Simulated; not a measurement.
The same atomization along the group F, Br, I.

Computed with an electronic-structure code on PBE0-D4/def2-TZVP structures; ΔE is electronic, products minus reactants. CBS: MP2 limit from def2 TZ/QZ plus the TZ coupled-cluster correction, frozen cores. Small cases extrapolate CCSD(T) itself. DFT in def2-TZVPP. No spin–orbit coupling; open shells (•) take unrestricted orbitals. Spin–orbit coupling would lower the free atoms: a little for C, F, Si; clearly for Br; strongly for I. def2 core potentials past Kr. Bonds to Br, I are less sure, by a few kJ/mol each and by 10 to 20 or more in all where they break to atoms, as the def2 sets lack core-valence functions. Scalar relativity is left out up to krypton. One conformer a species, not always the lowest.

| reaction | CCSD/CBS(def2) (kJ/mol) | HF/CBS(def2) (kJ/mol) | PBE0-D4 (kJ/mol) | CCSD(T)/CBS(def2) (kJ/mol) |
| --- | --- | --- | --- | --- |
| `CC[SiH2]F` → 2 C• + 7 H• + F• + Si• | 4057 | 3150 | 4082 | 4103 |
| `CC[SiH2]Br` → 2 C• + 7 H• + Br• + Si• | 3835 | 2963 | 3868 | 3876 |
| `CC[SiH2]I` → 2 C• + 7 H• + I• + Si• | 3770 | 2900 | 3804 | 3812 |

Largest T1 diagnostic: 0.012, for Si•.

Extrapolated directly: `CC[SiH2]F` → 2 C• + 7 H• + F• + Si•.

For atomizations the MP2-based limit and the directly extrapolated one differ by several kJ/mol either way, and by 10 to 25 for some Ge, Se and Sn compounds, so smaller differences from it don't rank the levels.

Wall-clock times of runs on species here (11 atoms): PBE0-D4/def2-TZVPP single point (3 runs), 2.4 to 3.8 s each on 2 to 4 threads; PBE0-D4/def2-TZVP vibrational analysis (2 runs), 1.7 to 1.9 min each on 2 to 4 threads, plus one NVIDIA H100 GPU for one of the runs. They ran on various AMD EPYC, Arm Neoverse and Intel Xeon processors. The hosts and some GPUs were shared, and the program was a development build.
